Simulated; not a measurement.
Sg, 106 electrons, occupied as [Rn] 5f14 6d4 7s2.

Calculated with a radial shooting solver on a logarithmic mesh with Libxc functionals: Dirac Kohn-Sham, BP86, spin-unpolarised, spherical densities, finite nucleus; open shells fill j = l - 1/2 first; Fermi nuclear charge, rms radius 5.97 fm (estimated from 0.836 A^(1/3) + 0.57 fm).

Energy parts (hartree):
total: -40749.2815
kinetic: 54962.9967
electron-nucleus: -109892.9474
Hartree: 14813.1717
exchange-correlation: -632.5025

Orbitals (lengths in bohr, moments of r in powers of bohr; r(90%) holds 90 % of the orbital's charge):
[
 {"orbital": "1s1/2", "occ.": "2", "eigenvalue (hartree)": "-6068.407", "<r^4>": "8.827e-08", "<r>": "0.01088", "<1/r>": "162.6", "r(90%)": "0.0205"},
 {"orbital": "2s1/2", "occ.": "2", "eigenvalue (hartree)": "-1200.709", "<r^4>": "0.00001101", "<r>": "0.04470", "<1/r>": "42.72", "r(90%)": "0.0718"},
 {"orbital": "2p1/2", "occ.": "2", "eigenvalue (hartree)": "-1166.568", "<r^4>": "5.921e-06", "<r>": "0.03522", "<1/r>": "42.99", "r(90%)": "0.0611"},
 {"orbital": "2p3/2", "occ.": "4", "eigenvalue (hartree)": "-873.5632", "<r^4>": "0.00001509", "<r>": "0.04757", "<1/r>": "26.92", "r(90%)": "0.0775"},
 {"orbital": "3s1/2", "occ.": "2", "eigenvalue (hartree)": "-316.3351", "<r^4>": "0.0003930", "<r>": "0.1176", "<1/r>": "15.19", "r(90%)": "0.175"},
 {"orbital": "3p1/2", "occ.": "2", "eigenvalue (hartree)": "-299.9778", "<r^4>": "0.0003216", "<r>": "0.1092", "<1/r>": "15.16", "r(90%)": "0.167"},
 {"orbital": "3p3/2", "occ.": "4", "eigenvalue (hartree)": "-230.0400", "<r^4>": "0.0006319", "<r>": "0.1313", "<1/r>": "10.88", "r(90%)": "0.197"},
 {"orbital": "3d3/2", "occ.": "4", "eigenvalue (hartree)": "-204.3701", "<r^4>": "0.0003852", "<r>": "0.1122", "<1/r>": "10.79", "r(90%)": "0.175"},
 {"orbital": "3d5/2", "occ.": "6", "eigenvalue (hartree)": "-191.6219", "<r^4>": "0.0004605", "<r>": "0.1184", "<1/r>": "10.07", "r(90%)": "0.183"},
 {"orbital": "4s1/2", "occ.": "2", "eigenvalue (hartree)": "-87.19915", "<r^4>": "0.007492", "<r>": "0.2528", "<1/r>": "6.496", "r(90%)": "0.362"},
 {"orbital": "4p1/2", "occ.": "2", "eigenvalue (hartree)": "-79.36831", "<r^4>": "0.007321", "<r>": "0.2488", "<1/r>": "6.403", "r(90%)": "0.361"},
 {"orbital": "4p3/2", "occ.": "4", "eigenvalue (hartree)": "-59.89681", "<r^4>": "0.01318", "<r>": "0.2898", "<1/r>": "4.944", "r(90%)": "0.418"},
 {"orbital": "4d3/2", "occ.": "4", "eigenvalue (hartree)": "-47.62891", "<r^4>": "0.01279", "<r>": "0.2820", "<1/r>": "4.774", "r(90%)": "0.417"},
 {"orbital": "4d5/2", "occ.": "6", "eigenvalue (hartree)": "-44.31020", "<r^4>": "0.01483", "<r>": "0.2933", "<1/r>": "4.522", "r(90%)": "0.432"},
 {"orbital": "4f5/2", "occ.": "6", "eigenvalue (hartree)": "-28.16276", "<r^4>": "0.01285", "<r>": "0.2738", "<1/r>": "4.298", "r(90%)": "0.418"},
 {"orbital": "4f7/2", "occ.": "8", "eigenvalue (hartree)": "-27.21050", "<r^4>": "0.01377", "<r>": "0.2791", "<1/r>": "4.203", "r(90%)": "0.426"},
 {"orbital": "5s1/2", "occ.": "2", "eigenvalue (hartree)": "-21.09069", "<r^4>": "0.1149", "<r>": "0.5066", "<1/r>": "2.979", "r(90%)": "0.714"},
 {"orbital": "5p1/2", "occ.": "2", "eigenvalue (hartree)": "-17.71681", "<r^4>": "0.1287", "<r>": "0.5180", "<1/r>": "2.871", "r(90%)": "0.735"},
 {"orbital": "5p3/2", "occ.": "4", "eigenvalue (hartree)": "-12.40842", "<r^4>": "0.2342", "<r>": "0.6017", "<1/r>": "2.305", "r(90%)": "0.854"},
 {"orbital": "5d3/2", "occ.": "4", "eigenvalue (hartree)": "-7.48274", "<r^4>": "0.3349", "<r>": "0.6469", "<1/r>": "2.091", "r(90%)": "0.936"},
 {"orbital": "5d5/2", "occ.": "6", "eigenvalue (hartree)": "-6.71142", "<r^4>": "0.3955", "<r>": "0.6740", "<1/r>": "1.987", "r(90%)": "0.976"},
 {"orbital": "5f5/2", "occ.": "6", "eigenvalue (hartree)": "-1.11292", "<r^4>": "1.406", "<r>": "0.8541", "<1/r>": "1.540", "r(90%)": "1.32"},
 {"orbital": "5f7/2", "occ.": "8", "eigenvalue (hartree)": "-0.97714", "<r^4>": "1.608", "<r>": "0.8786", "<1/r>": "1.496", "r(90%)": "1.36"},
 {"orbital": "6s1/2", "occ.": "2", "eigenvalue (hartree)": "-3.26574", "<r^4>": "2.469", "<r>": "1.085", "<1/r>": "1.266", "r(90%)": "1.54"},
 {"orbital": "6p1/2", "occ.": "2", "eigenvalue (hartree)": "-2.17431", "<r^4>": "3.670", "<r>": "1.185", "<1/r>": "1.145", "r(90%)": "1.70"},
 {"orbital": "6p3/2", "occ.": "4", "eigenvalue (hartree)": "-1.25885", "<r^4>": "8.542", "<r>": "1.451", "<1/r>": "0.8957", "r(90%)": "2.10"},
 {"orbital": "6d3/2", "occ.": "4", "eigenvalue (hartree)": "-0.15206", "<r^4>": "80.83", "<r>": "2.284", "<1/r>": "0.5740", "r(90%)": "3.63"},
 {"orbital": "6d5/2", "occ.": "0", "eigenvalue (hartree)": "-0.10405", "<r^4>": "133.5", "<r>": "2.540", "<1/r>": "0.5179", "r(90%)": "4.10"},
 {"orbital": "7s1/2", "occ.": "2", "eigenvalue (hartree)": "-0.24540", "<r^4>": "173.2", "<r>": "3.034", "<1/r>": "0.4172", "r(90%)": "4.47"}
]

The highest occupied level is 6d3/2 at -4.138 eV. The density falls to 0.001 e/bohr^3 at r = 4.79 bohr. The electron density at the nucleus is 2.053e+07 e/bohr^3. Summed over all electrons, <r^2> = 84.87 bohr^2, which gives a Langevin (diamagnetic) susceptibility term of -67.2 x 10^-6 cm^3/mol. For comparison, the ionisation energy in NIST's Atomic Spectra Database is 7.8 eV (semi-empirical). In exact Kohn-Sham theory the highest level is minus the ionisation energy, but local and semilocal functionals leave it too shallow, through self-interaction and a potential that decays too fast; potentials with the right tail come closer.

Beside tabulated values, note that spin-unpolarised runs miss the spin-polarisation part of the exchange energy of open shells.

Time and hardware: the calculation behind this took 0.21 s of wall time on one thread (processor not recorded).
